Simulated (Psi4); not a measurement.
F₃Sn, charge +3, singlet, at a GFN2-xTB geometry of the parent state (such geometries of metal compounds can be far from the true shape) (a state made from the parent by changing its charge) (core potentials on Sn); B3LYP/def2-SVP (Psi4).

Here is a job for Psi4.
```
memory 2 GB

molecule mol {
3 1
  Sn    0.000000   -0.000000    0.000000
  F    -1.725569   -1.090080    0.066814
  F    -0.010204    1.880154   -0.797021
  F     1.735773   -0.790074    0.730207
}

set basis def2-svp
set reference rks

energy('b3lyp')
print_variables()
```

It wrote (shortened):

```
   => Loading Basis Set <=

    Name: DEF2-SVP
    Role: ORBITAL
    Keyword: BASIS

    !!!  WARNING: ECP capability is in beta. Please check occupations closely.  !!!

         ---------------------------------------------------------
                                   SCF
               by Justin Turney, Rob Parrish, Andy Simmonett
                          and Daniel G. A. Smith
                              RKS Reference
         ---------------------------------------------------------

  ==> Geometry <==

    Molecular point group: cs
    Full point group: Cs

    Geometry (in Angstrom), charge = 3, multiplicity = 1:

       Center              X                  Y                   Z               Mass
    ------------   -----------------  -----------------  -----------------  -----------------
         SN          -0.000000000000     0.000000000000     0.000000000000   119.902201630000
         F           -1.030085586756     1.763306716007     0.000000000000    18.998403162730
         F            2.042110901527     0.010427158653     0.000000000000    18.998403162730
         F           -1.012025314771    -1.773733874660     0.000000000000    18.998403162730

  Running in cs symmetry.

  Rotational constants: A =      0.14185  B =      0.14185  C =      0.07092 [cm^-1]
  Rotational constants: A =   4252.44663  B =   4252.44480  C =   2126.22286 [MHz]
  Nuclear repulsion =  190.277454142658854

  Charge       = 3
  Multiplicity = 1
  Electrons    = 46
  Nalpha       = 23
  Nbeta        = 23

  ==> Algorithm <==

  SCF Algorithm Type is DF.
  DIIS enabled.
  MOM disabled.
  Fractional occupation disabled.
  Guess Type is SAD.
  Energy threshold   = 1.00e-06
  Density threshold  = 1.00e-06
  Integral threshold = 1.00e-12

  ==> Primary Basis <==

  Basis Set: DEF2-SVP
    Blend: DEF2-SVP
    Number of shells: 28
    Number of basis functions: 68
    Number of Cartesian functions: 73
    Spherical Harmonics?: true
    Max angular momentum: 2

  Core potential: DEF2-SVP
    Number of shells: 4
    Number of ECP primitives: 18
    Number of ECP core electrons: 28
    Max angular momentum: 3

  ==> DFT Potential <==

   => LibXC <=

    Version 7.1.2
    S. Lehtola, C. Steigemann, M. J. T. Oliveira, and M. A. L. Marques,  SoftwareX 7, 1–5 (2018) (10.1016/j.softx.2017.11.002)

   => Composite Functional: B3LYP <=

    B3LYP Hyb-GGA Exchange-Correlation Functional

    P. J. Stephens, F. J. Devlin, C. F. Chabalowski, and M. J. Frisch,  J. Phys. Chem. 98, 11623 (1994) (10.1021/j100096a001)

    Deriv               =              1
    GGA                 =           TRUE
    Meta                =          FALSE

    Exchange Hybrid     =           TRUE
    MP2 Hybrid          =          FALSE

   => Exchange Functionals <=

    0.0800   Slater exchange
    0.7200         Becke 88

   => Exact (HF) Exchange <=

    0.2000               HF

   => Correlation Functionals <=

    0.1900   Vosko, Wilk & Nusair (VWN5_RPA)
    0.8100   Lee, Yang & Parr

   => LibXC Density Thresholds  <==

    XC_HYB_GGA_XC_B3LYP:  1.00E-15

   => Molecular Quadrature <=

    Radial Scheme          =       TREUTLER
    Pruning Scheme         =           NONE
    Nuclear Scheme         =       TREUTLER

    Blocking Scheme        =         OCTREE
    BS radius alpha        =              1
    Pruning alpha          =              1
    Radial Points          =             75
    Spherical Points       =            302
    Total Points           =          87119
    Total Blocks           =            728
    Max Points             =            254
    Max Functions          =             66
    Weights Tolerance      =       1.00E-15

   => Loading Basis Set <=

    Name: (DEF2-SVP AUX)
    Role: JKFIT
    Keyword: DF_BASIS_SCF

  ==> Integral Setup <==

  SCF_SUBTYPE=INCORE selected. In-core MEM_DF algorithm will be used.
  Using in-core AOs.

  ==> MemDFJK: Density-Fitted J/K Matrices <==

    J tasked:                   Yes
[...]
   @DF-RKS iter   7:  -511.04802264418527   -5.55716e-01   1.70251e-02 ADIIS/DIIS
   @DF-RKS iter   8:  -510.91885488308867    1.29168e-01   1.88913e-02 ADIIS/DIIS
   @DF-RKS iter   9:  -510.89550102168118    2.33539e-02   1.93468e-02 ADIIS/DIIS
   @DF-RKS iter  10:  -511.03842712262684   -1.42926e-01   1.73414e-02 ADIIS/DIIS
   @DF-RKS iter  11:  -510.89038541469557    1.48042e-01   1.95141e-02 ADIIS/DIIS
   @DF-RKS iter  12:  -510.84149343794957    4.88920e-02   2.01100e-02 ADIIS/DIIS
   @DF-RKS iter  13:  -511.20122930954136   -3.59736e-01   1.40707e-02 ADIIS/DIIS
   @DF-RKS iter  14:  -510.56973352156336    6.31496e-01   2.29811e-02 ADIIS/DIIS
   @DF-RKS iter  15:  -510.49617483024855    7.35587e-02   2.37042e-02 ADIIS/DIIS
   @DF-RKS iter  16:  -510.08584044762085    4.10334e-01   2.85829e-02 ADIIS/DIIS
   @DF-RKS iter  17:  -510.13580680363566   -4.99664e-02   2.81684e-02 ADIIS/DIIS
   @DF-RKS iter  18:  -511.28546108207246   -1.14965e+00   1.09030e-02 ADIIS/DIIS
   @DF-RKS iter  19:  -511.44892838591591   -1.63467e-01   6.97035e-04 ADIIS/DIIS
   @DF-RKS iter  20:  -511.44615343621814    2.77495e-03   1.68074e-03 ADIIS/DIIS
   @DF-RKS iter  21:  -511.44795912301998   -1.80569e-03   1.15932e-03 ADIIS/DIIS
   @DF-RKS iter  22:  -511.44867846467707   -7.19342e-04   8.62697e-04 ADIIS/DIIS
   @DF-RKS iter  23:  -511.44937519307086   -6.96728e-04   4.14752e-04 ADIIS/DIIS
   @DF-RKS iter  24:  -511.44953695424920   -1.61761e-04   2.10660e-04 ADIIS/DIIS
   @DF-RKS iter  25:  -511.44959226113127   -5.53069e-05   3.41206e-05 DIIS
   @DF-RKS iter  26:  -511.44958992259717    2.33853e-06   6.23424e-05 DIIS
   @DF-RKS iter  27:  -511.44959410060744   -4.17801e-06   1.83981e-05 DIIS
   @DF-RKS iter  28:  -511.44959447422167   -3.73614e-07   4.94811e-06 DIIS
   @DF-RKS iter  29:  -511.44959449704169   -2.28200e-08   2.19268e-06 DIIS
   @DF-RKS iter  30:  -511.44959450269067   -5.64899e-09   2.34340e-07 DIIS
  Energy and wave function converged.

  ==> Post-Iterations <==

   Electrons on quadrature grid:
      Ntotal   =   45.9999606398 ; deviation = -3.936e-05

    Orbital Energies [Eh]
    ---------------------

    Doubly Occupied:

[...]
    Virtual:

[...]
    Final Occupation by Irrep:
             Ap   App
    DOCC [    17,    6 ]
    NA   [    17,    6 ]
    NB   [    17,    6 ]

  @DF-RKS Final Energy:  -511.44959450269067

   => Energetics <=

    Nuclear Repulsion Energy =            190.2774541426588542
    One-Electron Energy =               -1131.6322851217073548
    Two-Electron Energy =                 468.8767745003032701
    DFT Exchange-Correlation Energy =     -38.9715380239454134
    Empirical Dispersion Energy =           0.0000000000000000
    VV10 Nonlocal Energy =                  0.0000000000000000
    Total Energy =                       -511.4495945026906725

Computation Completed

Properties will be evaluated at   0.000000,   0.000000,   0.000000 [a0]

Properties computed using the SCF density matrix

 Multipole Moments:

 ------------------------------------------------------------------------------------
     Multipole            Electronic (a.u.)      Nuclear  (a.u.)        Total (a.u.)
 ------------------------------------------------------------------------------------

 L = 1.  Multiply by 2.5417464519 to convert [e a0] to [Debye]
 Dipole X            :          0.0000061            0.0000000            0.0000061
 Dipole Y            :          0.0002090           -0.0000000            0.0002090
 Dipole Z            :          0.0000000            0.0000000            0.0000000
 Magnitude           :                                                    0.0002091

 ------------------------------------------------------------------------------------

  Variable Map:
  ----------------------------------------------------------------------------
[...]
  Array Variable Map:
  ----------------------------------------------------------------------------
[...]
[...]
```
